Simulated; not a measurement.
PBE against PBE0 for [Si(Me)2]+, multiplicity 2. Each level is taken at its own relaxed geometries (where no basis is named, def2-TZVP; DFT functionals carry a dispersion term only where D3 is named).

The structure compared is the lowest at PBE0 among those that both levels reach and that pass the checks made (modes over 15 cm⁻¹, clear bonding, no singlet with degenerate open orbitals and, where defined, T1 under 0.022 for singlets or 0.03 for open shells and <S²> within 0.1 of the pure value). Its geometry at PBE0:

```xyz
9

Si    -0.4168     0.1866     0.8183
C      0.5978     1.4802     0.0085
H      0.4495     2.4716     0.4369
H      0.3812     1.4856    -1.0668
H      1.6503     1.1882     0.1424
C     -0.6294    -1.4659     0.0548
H      0.3337    -1.8031    -0.3476
H     -1.3250    -1.3379    -0.7884
H     -1.0414    -2.2054     0.7419
```
Charge +1, spin multiplicity 2.

```csv
quantity,PBE,PBE0,PBE − PBE0
mean C–H bond (Å),1.103,1.096,+0.008
mean C–Si bond (Å),1.845,1.833,+0.012
highest mode (cm⁻¹),3080,3163,-84
harmonic zero-point energy (kcal/mol),43.10,44.41,-1.31
```

From some starts the two end differently, for example:
- positions of Si1 and C2 exchanged: PBE gives lost Si–C, C–H, C–H; formed Si–H, Si–H, C–C (bonds: 1 C–C, 4 C–H, 1 C–Si, 2 H–Si) (Cs minimum); PBE0 gives lost Si–C, C–H, C–H, C–H; formed Si–H, Si–H, Si–H, C–C (bonds: 1 C–C, 3 C–H, 1 C–Si, 3 H–Si) (Cs minimum, +62.2 kcal/mol above the structure compared).

The ab initio and DFT runs are unrestricted. Only some starts were tried; other isomers or loose complexes may lie lower. Modes are matched by rank, not by symmetry. 

PBE0 is itself an approximate functional, so these are differences between two approximations. Differences are taken before rounding.
Like structures have the same bonds, angles within 12° and torsions within 30°; open shells and d-metal species must also agree within 0.045 Å and 12 % in the top mode, and such a diatomic may not be both longer by over 0.015 Å and stiffer by over 3 % at one level, to screen out the grossest mismatches of electronic state.
Bonds are judged by distance (1.2 times the sum of covalent radii, 1.32 for bridging hydrogen, 1.5 where pieces are held stiffly; atoms across a flat four-ring of two O, N, S or halogen bridges, and doubly bridged s-block atoms, are not joined).
